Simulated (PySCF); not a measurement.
# 4-methoxyphenol (COc1ccc(O)cc1, C7H8O2)

Molfile (atoms numbered from 1):
```
C7H8O2
     RDKit          3D

 17 17  0  0  0  0  0  0  0  0999 V2000
    2.1893   -1.8014   -0.1506 C   0  0  0  0  0  0  0  0  0  0  0  0
    1.7325   -0.6346    0.4655 O   0  0  0  0  0  0  0  0  0  0  0  0
    0.4789   -0.2069    0.1853 C   0  0  0  0  0  0  0  0  0  0  0  0
    0.0647    0.9688    0.8277 C   0  0  0  0  0  0  0  0  0  0  0  0
   -1.2000    1.4885    0.6073 C   0  0  0  0  0  0  0  0  0  0  0  0
   -2.0894    0.8461   -0.2641 C   0  0  0  0  0  0  0  0  0  0  0  0
   -3.3125    1.3993   -0.4416 O   0  0  0  0  0  0  0  0  0  0  0  0
   -1.6804   -0.3220   -0.9030 C   0  0  0  0  0  0  0  0  0  0  0  0
   -0.4045   -0.8501   -0.6833 C   0  0  0  0  0  0  0  0  0  0  0  0
    3.2135   -1.9696    0.2066 H   0  0  0  0  0  0  0  0  0  0  0  0
    1.5724   -2.6793    0.1156 H   0  0  0  0  0  0  0  0  0  0  0  0
    2.2089   -1.7080   -1.2520 H   0  0  0  0  0  0  0  0  0  0  0  0
    0.7654    1.4616    1.5045 H   0  0  0  0  0  0  0  0  0  0  0  0
   -1.5253    2.4036    1.1058 H   0  0  0  0  0  0  0  0  0  0  0  0
   -3.8149    0.8595   -1.0600 H   0  0  0  0  0  0  0  0  0  0  0  0
   -2.3628   -0.8369   -1.5867 H   0  0  0  0  0  0  0  0  0  0  0  0
   -0.1186   -1.7661   -1.2007 H   0  0  0  0  0  0  0  0  0  0  0  0
  1  2  1  0
  2  3  1  0
  3  4  1  0
  4  5  2  0
  5  6  1  0
  6  7  1  0
  6  8  2  0
  8  9  1  0
  9  3  2  0
  1 10  1  0
  1 11  1  0
  1 12  1  0
  4 13  1  0
  5 14  1  0
  7 15  1  0
  8 16  1  0
  9 17  1  0
M  END
```

Method used: quadratic response CAM-B3LYP/aug-cc-pVDZ first hyperpolarisability, Taylor convention, gas phase (PySCF). Geometry: PBE0-D3(BJ)/def2-SVP.

Problem. Give β for the processes computed.

Solution. In 10⁻³⁰ esu, Taylor convention; the vector part is βᵢ = ⅓ Σⱼ (βᵢⱼⱼ + βⱼᵢⱼ + βⱼⱼᵢ); β∥ is 3/5 of the vector part along the dipole, the dipole points from − to +:
| process | λ (nm) | β vector norm | β∥ | β HRS | depolarisation ratio |
| --- | --- | --- | --- | --- | --- |
| static β(0;0,0) | ∞ | 0.92 | -0.54 | 0.38 | 5.28 |
| second harmonic β(−2ω;ω,ω) | 1907 | 0.96 | -0.56 | 0.39 | 5.05 |
| Pockels β(−ω;ω,0) | 1907 | 0.93 | -0.55 | – | – |
| second harmonic β(−2ω;ω,ω) | 1064 | 1.04 | -0.61 | 0.44 | 4.49 |
| Pockels β(−ω;ω,0) | 1064 | 0.96 | -0.57 | – | – |

Problem. Which lowest excitations, dipole and polarisabilities go with it?

Solution. S1 4.69 eV (f = 0.063); S2 4.99 eV (f = 0.000); S3 5.40 eV (f = 0.007); dipole 2.42 D; isotropic α 93.3 au static, 93.7 au at 1907 nm, 94.5 au at 1064 nm, 94.8 au at 953.5 nm, 98.5 au at 532 nm.

Timing: the PySCF run behind this (17 atoms in its input) took 58 s on one thread of Arm Neoverse V2, with a peak memory of 1.1 GiB. The host was shared with other jobs, which can slow a run.
